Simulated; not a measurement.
Values are calculated unless marked as measured or tabulated.
Problem. All-electron atom: Ra68+ in [Ne] 3s1 3p6 3d3 (not the ground configuration). Code: a radial shooting solver on a logarithmic mesh with Libxc functionals. Model: Dirac Kohn-Sham, SOGGA, spin-unpolarised, spherical densities, point nucleus; open shells are shared between the two j in proportion to 2j + 1. Some entries of the table are withheld. Estimate them.

orbital  occ.  eigenvalue (eV)  <r^2> (bohr^2)
1s1/2       2        -109438.5       0.0002957
2s1/2       2        -24366.48        0.004330
2p1/2       2        -23705.53        0.003007
2p3/2       4        -20586.21        0.004138
3s1/2       1        -9409.203             (1)
3p1/2       2        -9149.033             (2)
3p3/2       4        -8342.395             (3)
3d3/2     1.2              (4)         0.02016
3d5/2     1.8              (5)         0.02142
4s1/2       0        -4895.719         0.09135
4p1/2       0        -4782.695         0.08737
4p3/2       0        -4474.293          0.1002
4d3/2       0        -4324.173         0.08864
4d5/2       0        -4254.438         0.09204
4f5/2       0              (6)         0.06882
4f7/2       0              (7)         0.07021

Solution. 
(1) 3s1/2 <r^2> (bohr^2): 0.02557
(2) 3p1/2 <r^2> (bohr^2): 0.02277
(3) 3p3/2 <r^2> (bohr^2): 0.02762
(4) 3d3/2 eigenvalue (eV): -7986.277
(5) 3d5/2 eigenvalue (eV): -7809.309
(6) 4f5/2 eigenvalue (eV): -4117.933
(7) 4f7/2 eigenvalue (eV): -4091.197

The run behind this needed 0.08 s on one thread (processor not recorded).
